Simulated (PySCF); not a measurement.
**cyclo-(Cl2SnS)4: computed shieldings and shifts**

cyclo-(Cl2SnS)4, Cl8S4Sn4, point group C1.

Geometry (Å), atoms numbered from 1 in this order:
```xyz
16

Sn    0.565   -0.905    2.286
Cl   -0.077   -3.144    2.266
Cl    1.347   -0.345    4.398
S    -1.384    0.466    1.980
Sn   -2.438   -0.696    0.163
Cl   -3.995   -2.239    0.914
Cl   -3.549    0.943   -1.070
S    -0.951   -1.932   -1.265
Sn   -0.044   -0.074   -2.494
Cl    2.126   -0.671   -3.099
Cl   -1.248    0.297   -4.439
S    -0.004    2.021   -1.312
Sn    1.935    1.629    0.055
Cl    3.849    2.493   -0.929
Cl    1.568    2.820    2.021
S     2.267   -0.697    0.591
```

GIAO calculations in PySCF 2.14.0 with density-fitted response routines on the PBE0-D3(BJ)/def2-SVP structure: isolated species, scalar relativity only through the core potential, equivalent atoms averaged; basis pcSseg-1 (def2-TZVP on Sn).

(1) Give the isotropic shieldings (ppm) with PBE0.

(2) And the chemical shifts, against references computed in the same way?

Results:

(1) 
```json
{"atoms": "Cl2/Cl3/Cl6/Cl7/Cl10/Cl11/Cl14/Cl15", "environment": "chlorine bonded to Sn", "PBE0": "758"}
{"atoms": "S4/S8/S12/S16", "environment": "sulfur bonded to 2 Sn", "PBE0": "438"}
{"atoms": "HOMO–LUMO gap (eV)", "environment": "–", "PBE0": "4.88"}
```

(2) 
```csv
atoms,"nucleus, reference",PBE0
Cl2/Cl3/Cl6/Cl7/Cl10/Cl11/Cl14/Cl15,"³⁵Cl, HCl",185
S4/S8/S12/S16,"³³S, CS2",57
```

Sn is described by an effective core potential, so it has no shielding of its own here; spin–orbit effects on the atoms bonded to it, which can be large, are absent, and the values of these neighbours are rough. The averaged Cl atoms aren't alike in the static structure (σ from 751 to 769 ppm); the average presumes fast exchange among these sites.

The PBE0/pcSseg-1 Sn:def2-TZVP NMR shielding run behind this (16 atoms in its input) took 6.1 min (wall time) on 2 threads of AMD EPYC 7R43, with a peak memory of 5.6 GiB. The host was shared with other jobs, which can slow a run.
